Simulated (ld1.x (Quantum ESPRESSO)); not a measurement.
**Logarithmic derivatives: C (Z = 6), RRKJ**

| Quantity | Value |
| --- | --- |
| Element | C (Z = 6) |
| Generator | ld1.x (Quantum ESPRESSO) 7.5 |
| Type | norm-conserving RRKJ (Kleinman–Bylander form) |
| Functional | LDA (PZ) |
| Relativity | non-relativistic |
| Frozen core | [He] |
| Valence charge | 4 |
| Reference configuration | 2s2 2p2 |
| Partial waves | 2s (bound): rc 1.20 bohr; 3d channel at -0.15 Ry: rc 2.55 bohr; 2p (bound): rc 2.80 bohr |
| Local potential | the p channel |
| Core correction | Bessel-smoothed model core inside 0.65 bohr |
| rho0 | 0.02 |

The phase is arctan(r·u′/u) with u = r·R(r), unwrapped; energies in Ry, scanned from -3 to 5 Ry. A pole is an energy at which the radial function vanishes at the test radius. The pseudo phase is shifted by a multiple of π to meet the all-electron one at the reference energy, and phase errors are pseudo minus all-electron; the curves can meet again beyond the range given. Levels narrower than the energy grid can be missing from the lists of poles.

```
channel  radius (bohr)  reference energy (Ry)  poles, all-electron  poles, pseudo  unbroken range about the reference energy with phases within 0.05 rad  phase error 1 Ry above the reference energy (rad)
      s           3.05                  -1.00          -0.85, 3.09    -0.85, 3.06                                                              below 0.2                                             +0.029
      p           3.05                  -0.40          -0.18, 3.13    -0.18, 3.94                                                              below 0.4                                             +0.087
      d           3.05                  -0.15                 2.27           2.11                                                              below 2.4                                             -0.028
```

Phases in the s channel:

```csv
E (Ry),all-electron,pseudo
-3.00,1.363,1.365
-2.52,1.337,1.340
-2.04,1.295,1.299
-1.56,1.196,1.202
-1.08,-0.500,-0.491
-0.60,-1.735,-1.727
-0.12,-1.891,-1.869
0.36,-2.114,-2.046
0.84,-2.818,-2.518
1.32,-4.059,-3.789
1.80,-4.452,-4.379
2.28,-4.595,-4.569
2.76,-4.673,-4.666
3.24,-4.728,-4.738
3.72,-4.776,-4.811
4.20,-4.828,-4.925
4.68,-4.898,-5.294
```

The run behind this took 0.63 s of wall time on one thread (processor not recorded).
